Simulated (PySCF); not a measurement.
Isomers of C3H7FOSi and their computed core-level spectra.

The calculation used delta-SCF UKS SCAN, pcX-2 on the ionised atom, pcseg-1 elsewhere, spin-free X2C in PySCF. Geometries: GFN2-xTB; isolated species, one conformer each.

Line lists (1s up to Mg, 2p3/2 beyond; areas count atoms within a level, one atom standing for each set equivalent by bonding):
1. C 1s: 291.21 (area 1), 292.97 (area 1), 293.59 (area 1) eV; O 1s: 537.87 eV; F 1s: 692.82 eV; Si 2p3/2: 106.79 eV
2. C 1s: 289.94 (area 1), 291.69 (area 1), 292.52 (area 1) eV; O 1s: 539.09 eV; F 1s: 692.23 eV; Si 2p3/2: 107.91 eV
3. C 1s: 290.98 (area 1), 293.26 (area 1), 293.62 (area 1) eV; O 1s: 537.98 eV; F 1s: 692.55 eV; Si 2p3/2: 107.19 eV
4. C 1s: 290.10 (area 1), 290.76 (area 1), 292.50 (area 1) eV; O 1s: 538.74 eV; F 1s: 692.29 eV; Si 2p3/2: 107.33 eV

Structures:
A. `C(CC([SiH3])=O)F`
B. `F[SiH2]C(OC)=C`
C. `C=C[C@H](F)[SiH2]O`
D. `[C@@H](C=O)([SiH3])CF`

**Question.** Which list belongs to which compound?

**Answer.** 
- 1 = A: another candidate has the same counts of sites, so positions decide. C 1s: 291.21 sp3 carbon next to a carbonyl, 292.97 carbonyl carbon, 293.59 sp3 C–F carbon; O 1s: 537.87 carbonyl oxygen; F 1s: 692.82 alkyl fluorine; Si 2p3/2: 106.79 SiH3 silicon.
- 2 = B: another candidate has the same counts of sites, so positions decide. C 1s: 289.94 terminal =CH2 carbon, 291.69 vinylic carbon bearing oxygen, 292.52 methoxy carbon; O 1s: 539.09 ether oxygen; F 1s: 692.23 silicon-bound fluorine; Si 2p3/2: 107.91 fluorine-bound silicon.
- 3 = D: another candidate has the same counts of sites, so positions decide. C 1s: 290.98 sp3 carbon bound to silicon, 293.26 sp3 C–F carbon, 293.62 aldehyde carbon; O 1s: 537.98 aldehyde oxygen; F 1s: 692.55 alkyl fluorine; Si 2p3/2: 107.19 SiH3 silicon.
- 4 = C: another candidate has the same counts of sites, so positions decide. C 1s: 290.10 terminal =CH2 carbon, 290.76 alkene CH carbon, 292.50 sp3 C–F carbon; O 1s: 538.74 silanol oxygen; F 1s: 692.29 alkyl fluorine; Si 2p3/2: 107.33 oxygen-bound silicon.

The 2p values add to the ΔSCF energy of one spin-free hole a correction within the shell (spin–orbit coupling, ligand field). 1 of these hole states is spin-contaminated (⟨S²⟩ 0.85, against 0.75; counted from 0.85) and less certain.

Timing: 4 timed runs behind this (inputs of 13 atoms) took 73 s to 3.4 min of wall time each, on one thread of various Arm Neoverse and Intel Xeon processors. The hosts were shared, so the times are rough.
